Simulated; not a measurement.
The actinium ion Ac7+, configuration [Hg] 6p2. All-electron calculation, non-relativistic Kohn-Sham, PBE, spin-polarised, spherical densities, point nucleus; open shells are filled with parallel spins first (spin-orbit coupling, left out, can overturn this in heavy ions); relativity is left out, which matters for an element this heavy. Program: a radial shooting solver on a logarithmic mesh with Libxc functionals.

Normalised radial functions P(r) = r R(r), r in bohr:

| r | 5p down |
|---|---|
| 0.001013 | 0.0017 |
| 0.001574 | 0.0040 |
| 0.002424 | 0.0091 |
| 0.003763 | 0.0207 |
| 0.005844 | 0.0454 |
| 0.009073 | 0.0944 |
| 0.01398 | 0.1780 |
| 0.0217 | 0.2938 |
| 0.03369 | 0.3720 |
| 0.0519 | 0.2481 |
| 0.08059 | -0.1914 |
| 0.1251 | -0.5227 |
| 0.1943 | 0.0420 |
| 0.2993 | 0.7555 |
| 0.4647 | -0.1151 |
| 0.7215 | -1.2876 |
| 1.111 | -0.8669 |
| 1.726 | -0.1620 |
| 2.679 | -0.0065 |
| 4.16 | 0.0000 |

5p down: eigenvalue -241.09 eV, 3 radial nodes at r = 0.0684, 0.191, 0.449 bohr, <r> = 0.837 bohr, 90 % of the charge inside 1.19 bohr.

The calculation behind this took 0.24 s on one thread (processor not recorded).
